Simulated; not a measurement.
Reactions of `CC(C)O[Si]OC(C)C`.

Computed with an electronic-structure code on PBE0-D4/def2-TZVP structures; ΔE is electronic, products minus reactants. CBS: MP2 limit from def2 TZ/QZ plus the TZ coupled-cluster correction, frozen cores. This one scheme is used for every species, atoms too. Open shells (•) are unrestricted, without spin–orbit coupling. Spin–orbit coupling would lower the free atoms: a little for C, O, Si. One conformer a species, not always the lowest.

Question: Order these by ΔE at CCSD(T)/CBS, lowest first. (Best estimate.)
A. `CC(C)O[Si]OC(C)C` → 6 C• + 14 H• + 2 O• + Si•
B. `CC(C)O[Si]OC(C)C` + `NB(F)F` → `CC(C)O[Si]F` + `CC(C)OB(N)F`
C. `CC(C)O[Si]OC(C)C` + `F[SiH3]` → `CC(C)O[Si]F` + `CC(C)O[SiH3]`
D. `CC(C)O[Si]OC(C)C` → `CC(C)O[SiH]` + `CC(C)=O`
E. `CC(C)O[Si]OC(C)C` + `F[SiH2]Cl` → `CC(C)O[SiH]` + `CC(C)O[SiH](F)Cl`

Answer: B (-7.3 kcal/mol), C (-1.7 kcal/mol), E (+6.5 kcal/mol), D (+53.4 kcal/mol), A (+2214.8 kcal/mol).

Largest T1 diagnostic: 0.014, for `CC(C)O[SiH]`.

Wall-clock times of runs on species here: PBE0-D4/def2-TZVP vibrational analysis (7 runs), 7.5 s to 4.1 min each. They ran on 2 to 4 threads of various AMD EPYC and Arm Neoverse processors (where recorded), plus one NVIDIA H100 GPU for one of the runs. Some shared hosts and GPUs; development build.
